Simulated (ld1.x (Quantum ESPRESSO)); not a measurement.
## Configuration tests for Cf (TM)

| Item | Value |
| --- | --- |
| Element | californium |
| Generator | ld1.x (Quantum ESPRESSO) 7.5 |
| Type | norm-conserving Troullier–Martins (Kleinman–Bylander form) |
| Functional | LDA (PZ) |
| Relativity | scalar-relativistic |
| Frozen core | [Xe] 4f14 5d10 |
| Valence charge | 20 |
| Reference configuration | 5f10 6s2 6p6 6d0 7s1 7p0 (charge +1) |
| Partial waves | 6s (bound): rc 1.20 bohr; 6p (bound): rc 1.60 bohr; 6d (bound, empty): rc 2.65 bohr; 5f (bound): rc 1.30 bohr |
| Local potential | all-electron potential smoothed inside 2.65 bohr (lloc = -2) |
| Core correction | a·sin(br)/r model core inside 1.00 bohr |

Occupied shells without a wave of their own: 7s. They enter only through the test configuration that unscreens the potential, and ld1.x also counts them in the model core charge.

Energies are relative to the spin-unpolarised reference configuration 5f10 6s2 6p6 6d0 7s1 7p0; without spin polarisation the order of configurations can differ from experiment. Spin-polarised rows fill each open shell by Hund’s rule, majority spin first. The frozen-core shift is the all-electron ΔE with the core orbitals held at their reference shape minus the fully relaxed ΔE.

ld1.x takes every shell without a wave as core, so the model core holds the 7s electrons as well and exchange and correlation see them twice. This cancels in the reference configuration, but the file is broken for other ones, and its errors say nothing about a proper core correction.

| valence configuration | charge | ΔE all-electron (eV) | error AE − PS (meV) | frozen-core shift (meV) |
| --- | --- | --- | --- | --- |
| 5f10 6s2 6p6 6d0 7s2 7p0 | 0 | -6.862 | -327 | -6.0 |
| 5f10 6s2 6p6 6d0 7s0 7p0 | +2 | 12.594 | +186 | +9.6 |
| 5f9 6s2 6p6 6d0 7s0 7p0 | +3 | 38.341 | +44 | -23 |
| 5f10 6s2 6p6 6d0 7s0 7p1 | +1 | 4.465 | +212 | +3.2 |
| 5f10 6s2 6p6 6d0 7s1 7p1 | 0 | -3.465 | -152 | -2.7 |
| 5f8 6s2 6p6 6d0 7s0 7p0 | +4 | 79.417 | -493 | +42 |
| 5f9 6s2 6p6 6d1 7s1 7p0 | +1 | 5.657 | -126 | -33 |
| 5f10 6s2 6p6 6d0 7s1 7p0 (spin-polarised) | +1 | -2.278 | +281 | +8.3 |
| 5f10 6s2 6p6 6d0 7s2 7p0 (spin-polarised) | 0 | -8.854 | -2.6 | +2.8 |

Levels in the configuration 5f9 6s2 6p6 6d0 7s0 7p0:

```json
{"level": "5f", "all-electron (eV)": "-33.108", "pseudo (eV)": "-33.483"}
{"level": "6s", "all-electron (eV)": "-85.165", "pseudo (eV)": "-85.333"}
{"level": "6p", "all-electron (eV)": "-51.727", "pseudo (eV)": "-51.771"}
```

A variational frozen-core shift is positive and of second order in the change. This column holds negative values, so the frozen-core run of ld1.x carries numerical noise or an error of first order here, and the column gives no more than the rough size of the effect.

The potential misses its own reference levels by up to 0.3 eV.

The calculation behind this needed 5.8 s (wall time) on one thread (processor not recorded).
